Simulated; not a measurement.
The curium ion Cm3+, configuration [Rn] 5f7 (the NIST ground configuration). All-electron calculation, non-relativistic Kohn-Sham, PBE, spin-polarised, spherical densities, point nucleus; open shells are filled with parallel spins first (spin-orbit coupling, left out, can overturn this in heavy ions); relativity is left out, which matters for an element this heavy. Program: a radial shooting solver on a logarithmic mesh with Libxc functionals.

Normalised radial functions P(r) = r R(r), r in bohr:

| r | 5d up |
|---|---|
| 0.0007006 | 0.0000 |
| 0.0008092 | 0.0000 |
| 0.000942 | 0.0000 |
| 0.001088 | 0.0000 |
| 0.001256 | 0.0000 |
| 0.001463 | 0.0000 |
| 0.001689 | 0.0001 |
| 0.001966 | 0.0001 |
| 0.002271 | 0.0001 |
| 0.002644 | 0.0002 |
| 0.003053 | 0.0004 |
| 0.003526 | 0.0005 |
| 0.004105 | 0.0008 |
| 0.004741 | 0.0013 |
| 0.005519 | 0.0019 |
| 0.006374 | 0.0029 |
| 0.007361 | 0.0043 |
| 0.00857 | 0.0066 |
| 0.009897 | 0.0097 |
| 0.01152 | 0.0145 |
| 0.01331 | 0.0212 |
| 0.01537 | 0.0305 |
| 0.01789 | 0.0445 |
| 0.02066 | 0.0628 |
| 0.02405 | 0.0890 |
| 0.02778 | 0.1218 |
| 0.03234 | 0.1664 |
| 0.03735 | 0.2186 |
| 0.04313 | 0.2799 |
| 0.05021 | 0.3517 |
| 0.05799 | 0.4203 |
| 0.06751 | 0.4829 |
| 0.07796 | 0.5190 |
| 0.09004 | 0.5159 |
| 0.1048 | 0.4524 |
| 0.1211 | 0.3230 |
| 0.1409 | 0.1131 |
| 0.1628 | -0.1374 |
| 0.1895 | -0.4135 |
| 0.2188 | -0.6289 |
| 0.2527 | -0.7376 |
| 0.2942 | -0.6833 |
| 0.3398 | -0.4540 |
| 0.3955 | -0.0548 |
| 0.4568 | 0.3997 |
| 0.5276 | 0.8330 |
| 0.6142 | 1.1679 |
| 0.7093 | 1.3072 |
| 0.8257 | 1.2581 |
| 0.9536 | 1.0694 |
| 1.101 | 0.8118 |
| 1.282 | 0.5384 |
| 1.481 | 0.3249 |
| 1.724 | 0.1673 |
| 1.991 | 0.0780 |
| 2.318 | 0.0297 |
| 2.676 | 0.0100 |
| 3.091 | 0.0028 |
| 3.598 | 0.0006 |
| 4.156 | 0.0001 |
| 4.838 | 0.0000 |
| 5.587 | 0.0000 |

5d up: eigenvalue -151.41 eV, 2 radial nodes at r = 0.151, 0.403 bohr, <r> = 0.806 bohr, 90 % of the charge inside 1.17 bohr.

Timing: the run behind this took 0.3 s on one thread (processor not recorded).
